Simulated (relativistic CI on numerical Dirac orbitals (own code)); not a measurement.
Calculated at this level of theory: Dirac-Coulomb-Breit CI, separate exchange-only KLI orbitals for each configuration, model QED (radiative potential, 1s self-energy scaled to tabulated hydrogen-like ionisation energies up to Z = 110 and extrapolated), unscaled Slater integrals (own radial code, finite nucleus).

The strongest absorption lines from the ground level of an ion, among the configurations computed and to levels below about 994 eV (vacuum wavelength in Å, gf): 22.105 (0.24), 22.410 (5.6), 23.294 (2.7), 24.605 (1.2), 24.761 (0.14), 25.402 (0.16), 25.560 (0.39), 25.863 (0.52).

**Question.** Which ion is it?
A. Rg⁷³⁺
B. Rg⁷¹⁺
C. Db⁶⁷⁺
D. Rg⁷⁵⁺

**Answer.** A. Rg⁷³⁺ has 38 electrons and the ground level 4s²4p⁶4d² ³F2; the strongest line goes to 4s²4p⁶4d4f ³G°3. The pattern of lines fixes the number of electrons, and along that sequence the line energies rise steadily with the charge (about as its square where n changes within one kind of shell, about linearly where n is kept but much faster in heavy ions where fine structure, which grows about as Z⁴, sets the gap, and irregularly where shells cross), which fixes Z. Configurations outside the model, such as inner-shell arrays, can give stronger lines. At this charge energies of transitions that change n are usually good to better than 1 %, and those within a shell (Δn = 0) to a few per cent.

LS names give the leading component of a level, which can be under half, so a name can repeat, a term be missing and a line seem to break the LS rules.

The calculation behind this took 2.2 s (wall time) on one thread of Arm Neoverse N1. The host was shared with other jobs, which can slow a run.
